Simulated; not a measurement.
Values are calculated unless marked as measured or tabulated.
All-electron atom: Ni+ in [Ar] 3d9. Code: a radial shooting solver on a logarithmic mesh with Libxc functionals. Model: non-relativistic Kohn-Sham, BP86, spin-unpolarised, spherical densities, point nucleus.

Normalised radial functions P(r) = r R(r), r in bohr:

```
   r/bohr * 3p (the largest magnitude, 1.21, reaches the edge; | marks zero)
 0.002582                             *
 0.002935                             *
 0.003309                             *
 0.003731                             *
  0.00424                             *
 0.004781                             *
 0.005434                             *
 0.006127                             *
 0.006963                             *
 0.007851                             *
 0.008852                             *
  0.01006                             *
  0.01134                             |*
  0.01289                             |*
  0.01454                             |*
  0.01639                             |*
  0.01863                             |*
    0.021                             | *
  0.02387                             | *
  0.02691                             |  *
  0.03035                             |  *
  0.03449                             |   *
  0.03889                             |    *
   0.0442                             |     *
  0.04983                             |      *
  0.05664                             |       *
  0.06386                             |        *
    0.072                             |         *
  0.08183                             |          *
  0.09226                             |           *
   0.1049                             |            *
   0.1182                             |             *
   0.1333                             |             *
   0.1515                             |             *
   0.1708                             |           *
   0.1942                             |         *
   0.2189                             |      *
   0.2488                             |  *
   0.2805                            *|
   0.3163                       *     |
   0.3595                 *           |
   0.4053            *                |
   0.4606        *                    |
   0.5194     *                       |
   0.5856   *                         |
   0.6656  *                          |
   0.7504   *                         |
   0.8529     *                       |
   0.9616        *                    |
    1.084            *                |
    1.232                *            |
    1.389                   *         |
    1.579                      *      |
     1.78                        *    |
    2.024                          *  |
    2.282                           * |
    2.572                            *|
    2.924                             *
    3.297                             *
    3.747                             *
    4.224                             *
```

3p: eigenvalue -73.981 eV, 1 radial node at r = 0.273 bohr, <r> = 0.790 bohr, 90 % of the charge inside 1.22 bohr.

The run behind this needed 0.08 s of wall time on one thread (processor not recorded).
